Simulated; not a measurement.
The seaborgium ion Sg+, 105 electrons, occupied as [Rn] 5f14 6d3 7s2. All-electron calculation, Dirac Kohn-Sham, LDA (Slater exchange, Perdew-Wang correlation), spin-unpolarised, spherical densities, finite nucleus; open shells fill j = l - 1/2 first; Fermi nuclear charge, rms radius 5.97 fm (estimated from 0.836 A^(1/3) + 0.57 fm). Program: a radial shooting solver on a logarithmic mesh with Libxc functionals.

Normalised radial functions P(r) = r R(r) (large component), r in bohr:

```
   r/bohr * 6p1/2, o 6p3/2, + 6d5/2 (the largest magnitude, 1.09, reaches the edge; | marks zero, & curves that meet)
0.0004731                             &
0.0007645                             &*
 0.001236                             &*
 0.001997                             &*
 0.003201                             & *
 0.005173                             +o *
  0.00836                             + o *
  0.01351                             +  o *
  0.02183                             |+   &
  0.03529                             | & o
  0.05702                        *   o|   +
  0.09142                       &     |  +
   0.1477                           + o     *
   0.2388                        +    |      * o
   0.3859               *      o      |  +
   0.6236                      o      | *    +
    1.008                      +      |                   o      *
    1.629           +                 |               *    o
    2.611               +             |  *  o
     4.22                       +     *o
    6.819                            +&
    11.02                             &
```

6p1/2: eigenvalue -68.874 eV, 4 radial nodes at r = 0.0402, 0.121, 0.279, 0.609 bohr, <r> = 1.18 bohr, 90 % of the charge inside 1.69 bohr. 6p3/2: eigenvalue -43.659 eV, 4 radial nodes at r = 0.0521, 0.145, 0.325, 0.710 bohr, <r> = 1.44 bohr, 90 % of the charge inside 2.08 bohr. 6d5/2 (empty): eigenvalue -11.118 eV, 3 radial nodes at r = 0.130, 0.336, 0.817 bohr, <r> = 2.25 bohr, 90 % of the charge inside 3.46 bohr.

Time and hardware: the run behind this took 0.17 s of wall time on one thread (processor not recorded).
